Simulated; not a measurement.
The numbers below are computed, except where a source is named.
Lr3+, 100 electrons, occupied as [Rn] 5f14. Level of theory: scalar-relativistic Kohn-Sham, LDA (Slater exchange, Perdew-Wang correlation), spin-polarised, spherical densities, finite nucleus; Fermi nuclear charge, rms radius 5.95 fm (estimated from 0.836 A^(1/3) + 0.57 fm) (a radial shooting solver on a logarithmic mesh with Libxc functionals).

Normalised radial functions P(r) = r R(r), r in bohr:

```
   r/bohr * 5d, o 6p (the largest magnitude, 1.4, reaches the edge; | marks zero, & curves that meet)
 0.000652                             &
 0.000759                             &
0.0008766                             &
 0.001012                             &
 0.001169                             &
  0.00135                             &
 0.001572                             &
 0.001815                             &
 0.002096                             &
 0.002421                             &
 0.002796                             &
 0.003255                             &
 0.003759                             *o
 0.004342                             *o
 0.005014                             *o
 0.005837                             *o
 0.006741                             *o
 0.007785                             *o
 0.008991                             * o
  0.01038                             * o
  0.01209                             |*o
  0.01396                             |* o
  0.01612                             |* o
  0.01862                             | *o
   0.0215                             | * o
  0.02503                             |  *o
  0.02891                             |  o*
  0.03339                             |  o *
  0.03856                             | o   *
  0.04453                             |o      *
  0.05184                             o        *
  0.05987                           o |         *
  0.06915                          o  |          *
  0.07986                         o   |          *
  0.09223                        o    |         *
   0.1074                         o   |      *
    0.124                          o  |  *
   0.1432                          *  o
   0.1654                     *       |  o
    0.191                *            |    o
   0.2223             *               |      o
   0.2568              *              |     o
   0.2966                   *         |  o
   0.3425                          *o |
   0.3955                       o     |      *
   0.4605                    o        |                *
   0.5318                   o         |                       *
   0.6142                       o     |                          *
   0.7093                            o|                         *
   0.8257                             |     o               *
   0.9536                             |            o   *
    1.101                             |           *    o
    1.272                             |      *           o
    1.469                             |   *             o
     1.71                             | *             o
    1.975                             |*          o
    2.281                             *       o
    2.634                             *    o
    3.042                             *  o
    3.541                             *o
     4.09                             *o
    4.723                             &
```

5d: eigenvalue -184.04 eV, 2 radial nodes at r = 0.134, 0.357 bohr, <r> = 0.702 bohr, 90 % of the charge inside 1.02 bohr. 6p: eigenvalue -55.783 eV, 4 radial nodes at r = 0.0510, 0.145, 0.327, 0.721 bohr, <r> = 1.48 bohr, 90 % of the charge inside 2.14 bohr.

Timing: the run behind this took 0.33 s of wall time on one thread (processor not recorded).
